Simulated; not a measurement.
`BS` + `BC[SiH2]CC` → `CCBS` + `BC[SiH3]`  (redistribution)

Computed with an electronic-structure code on PBE0-D4/def2-TZVP structures; ΔE is electronic, products minus reactants. CCSD(T)/CBS adds triple-zeta CCSD(T) − MP2 to the extrapolated MP2 energy (def2 sets, frozen cores). This one scheme is used for every species. Functionals use def2-TZVPP. One conformer a species, not always the lowest.

`BS`:

Cartesian coordinates in Å:
```
B 0.547 0.099 -0.166
S -1.022 -0.703 -0.269
H 1.360 -0.248 -0.965
H 0.765 0.932 0.656
H -1.650 -0.081 0.744
```

`BC[SiH2]CC`:

```xyz
16

B    -1.983   -0.923    0.262
C    -1.606    0.338   -0.514
Si   -0.176    1.153    0.441
C     1.296    0.006    0.623
C     1.795   -0.569   -0.700
H    -2.776   -0.878    1.159
H    -1.434   -1.967    0.041
H    -1.200    0.167   -1.515
H    -2.376    1.115   -0.542
H     0.222    2.367   -0.327
H    -0.654    1.591    1.781
H     2.094    0.567    1.121
H     1.023   -0.803    1.309
H     1.029   -1.183   -1.181
H     2.675   -1.201   -0.556
H     2.072    0.222   -1.402
```

`CCBS`:

```xyz
11

C    -1.262   -0.395   -0.693
C     0.181   -0.452   -0.191
B     0.479    0.511    1.001
S     1.958    1.477    1.202
H    -1.496    0.585   -1.115
H    -1.969   -0.578    0.120
H    -1.446   -1.140   -1.471
H     0.380   -1.462    0.199
H     0.883   -0.316   -1.021
H    -0.297    0.640    1.904
H     2.589    1.130    0.065
```

`BC[SiH3]`:

Cartesian coordinates in Å:
```
B 0.737 -1.339 -0.016
C -0.247 -0.381 -0.695
Si -0.362 1.147 0.422
H 1.914 -1.255 -0.224
H 0.353 -2.139 0.790
H -1.276 -0.746 -0.764
H 0.085 0.016 -1.659
H 0.958 1.820 0.535
H -1.335 2.100 -0.173
H -0.828 0.778 1.784
```

| level | ΔE (eV) |
| --- | --- |
| r2SCAN | -0.07 |
| MP2/CBS(def2) | -0.02 |

Q: What does CCSD(T)/CBS give? (Best estimate.)

A: The calculation gave: -0.04 eV. The listed levels differ from it by -0.03, 0.02 eV.

Largest T1 diagnostic among the species: 0.015.

In def2-TZVPP, CCSD(T) changes the Hartree–Fock value by +0.07 eV (the triples alone add +0.01 eV) and MP2 changes it by +0.08 eV. The D4 term adds +0.06 eV with B3LYP and +0.04 eV with PBE0; it sums over pairs of atoms, weighted by their polarisabilities, and B3LYP, whose exchange is more repulsive, gets the larger term.

B3LYP here is the variant with VWN-RPA as its local correlation; programs differ in this.

CCSD(T)/CBS has its own doubt, a few kJ/mol and more with outer-core shells, so smaller differences from it don't rank the levels.

Wall times of runs on species here (5 to 16 atoms): PBE0-D4/def2-TZVPP single point (4 runs), 0.55 to 4.9 s each on 2 to 4 threads; CCSD(T)/def2-TZVPP single point (4 runs), 1.5 s to 21 min each on 2 to 4 threads, plus one NVIDIA H100 GPU for one of the runs; PBE0-D4/def2-TZVP relaxation (4 runs), 4.1 to 67 s each on 2 to 4 threads; PBE0-D4/def2-TZVP vibrational analysis (3 runs), 8 s to 4.3 min each on 2 threads. They ran on AMD EPYC 7R13 or Arm Neoverse V1 (where recorded). Some hosts and some GPUs were shared, and the program was a development build.
